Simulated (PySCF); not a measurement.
ClH5InNO2, neutral, multiplicity 1. Atoms are numbered in the order given.

```xyz
10

In    -0.1495    -0.1922     0.1305
Cl    -0.0442     2.1865    -0.0674
O      0.9351    -1.0919     1.5775
H      0.5353    -1.0337     2.4551
O     -1.7265    -1.1156    -0.7232
H     -2.4297    -0.4828    -0.9252
N      1.5482    -0.8253    -1.3048
H      2.2096    -1.3254    -0.7049
H      2.0230    -0.0237    -1.7237
H      1.2353    -1.4504    -2.0497
```
Charge 0, spin multiplicity 1.

The structure is a stationary point at B3LYP-D3(BJ)/def2-SVP. The structure was generated by enumeration; whether it is a known compound was not checked. The def2 effective core potentials stand for the cores of In; spin–orbit coupling is left out. The values are those of a single conformer.

Computed with B3LYP-D3(BJ)/def2-SVP in PySCF 2.14.0.

Frequencies are harmonic and unscaled.

Estimate the vibrational spectrum. (The exact figures need the calculation; the answer reports its results.)


| mode | ν (cm⁻¹) | IR (km/mol) | Raman (Å⁴/amu) | depolarisation | moving atoms (share of kinetic energy) |
|---|---|---|---|---|---|
| 1 | 49 | 1.3 | 1.4 | 0.75 | N 38 %, H 23 %, O 19 %, Cl 15 % |
| 2 | 65 | 3.5 | 1.0 | 0.75 | N 33 %, O 29 %, H 22 %, In 9 % |
| 3 | 103 | 6.3 | 2.6 | 0.75 | O 32 %, Cl 30 %, H 22 %, In 15 % |
| 4 | 116 | 18.7 | 2.6 | 0.70 | O 53 %, H 31 %, In 10 % |
| 5 | 140 | 56.8 | 0.8 | 0.58 | O 57 %, In 23 %, Cl 8 %, H 8 % |
| 6 | 159 | 57.4 | 0.4 | 0.73 | H 65 %, O 32 % |
| 7 | 163 | 65.3 | 0.3 | 0.71 | H 84 %, O 15 % |
| 8 | 206 | 62.2 | 1.2 | 0.74 | H 94 % |
| 9 | 341 | 33.7 | 4.9 | 0.31 | Cl 57 %, In 20 %, N 17 % |
| 10 | 343 | 15.9 | 6.7 | 0.07 | N 53 %, Cl 21 %, H 14 %, In 11 % |
| 11 | 566 | 4.7 | 11.1 | 0.12 | O 50 %, H 41 % |
| 12 | 575 | 68.3 | 11.5 | 0.07 | O 44 %, H 43 % |
| 13 | 589 | 12.3 | 2.2 | 0.66 | H 56 %, O 29 %, N 12 % |
| 14 | 604 | 125.6 | 3.1 | 0.75 | O 51 %, H 29 %, In 15 % |
| 15 | 793 | 77.1 | 1.0 | 0.75 | H 93 % |
| 16 | 815 | 82.8 | 1.5 | 0.69 | H 93 % |
| 17 | 1140 | 186.8 | 0.4 | 0.60 | H 82 %, N 18 % |
| 18 | 1613 | 23.5 | 7.1 | 0.75 | H 95 % |
| 19 | 1623 | 22.4 | 6.1 | 0.75 | H 95 % |
| 20 | 3457 | 21.4 | 86.7 | 0.00 | H 98 % |
| 21 | 3581 | 56.4 | 36.1 | 0.71 | H 92 %, N 8 % |
| 22 | 3595 | 47.9 | 43.2 | 0.74 | H 92 %, N 8 % |
| 23 | 3826 | 37.8 | 119.2 | 0.26 | H 94 % |
| 24 | 3844 | 39.2 | 141.7 | 0.26 | H 94 % |
